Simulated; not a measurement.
The rutherfordium ion Rf2+, 102 electrons, occupied as [Rn] 5f14 7s2 (the NIST ground configuration).

All-electron calculation, scalar-relativistic Kohn-Sham, LB94 model potential, spin-unpolarised, spherical densities, finite nucleus; Fermi nuclear charge, rms radius 5.95 fm (estimated from 0.836 A^(1/3) + 0.57 fm). Program: a radial shooting solver on a logarithmic mesh with Libxc functionals.

Energy parts (hartree):
| part | energy |
|---|---|
| kinetic | 48225.3526 |
| electron-nucleus | -100084.0647 |
| Hartree | 13989.2920 |
(The LB94 potential has no energy functional, so no total or exchange-correlation energy is given.)

Orbitals (lengths in bohr, moments of r in powers of bohr; <r^-3> diverges for s and p1/2; r(max) is where P^2 peaks):
| orbital | occ. | eigenvalue (hartree) | <r^2> | r(max) | <r^-3> |
|---|---|---|---|---|---|
| 1s | 2 | -5811.555 | 0.0001806 | 0.006344 | - |
| 2s | 2 | -1143.670 | 0.002651 | 0.03942 | - |
| 2p | 6 | -901.4309 | 0.002568 | 0.03517 | 82140 |
| 3s | 2 | -300.6329 | 0.01708 | 0.1128 | - |
| 3p | 6 | -235.2157 | 0.01942 | 0.1189 | 20920 |
| 3d | 10 | -188.9654 | 0.01639 | 0.09796 | 2039 |
| 4s | 2 | -82.68736 | 0.07714 | 0.2503 | - |
| 4p | 6 | -61.50961 | 0.09373 | 0.2741 | 5828 |
| 4d | 10 | -43.90362 | 0.1010 | 0.2766 | 530.7 |
| 4f | 14 | -26.55323 | 0.09358 | 0.2349 | 124.0 |
| 5s | 2 | -20.27680 | 0.3065 | 0.5032 | - |
| 5p | 6 | -13.33870 | 0.4029 | 0.5686 | 1573 |
| 5d | 10 | -7.19694 | 0.5373 | 0.6317 | 120.9 |
| 6s | 2 | -3.83569 | 1.430 | 1.041 | - |
| 6p | 6 | -2.18290 | 2.286 | 1.274 | 255.1 |
| 5f | 14 | -1.61448 | 1.038 | 0.7420 | 16.56 |
| 7s | 2 | -0.94574 | 8.254 | 2.453 | - |
| 6d | 0 | -0.90112 | 5.153 | 1.764 | 10.12 |
| 7p | 0 | -0.63614 | 14.37 | 3.275 | 36.29 |
| 6f | 0 | -0.31986 | 28.32 | 4.413 | 0.2503 |

The highest occupied level is 7s at -25.735 eV. The electron density at the nucleus is 1.955e+07 e/bohr^3 (large components only). Summed over all electrons, <r^2> = 59.39 bohr^2, which gives a Langevin (diamagnetic) susceptibility term of -47 x 10^-6 cm^3/mol. The density falls to 0.001 e/bohr^3 at r = 4.15 bohr.

Run time: the calculation behind this took 3.9 s on one thread (processor not recorded).
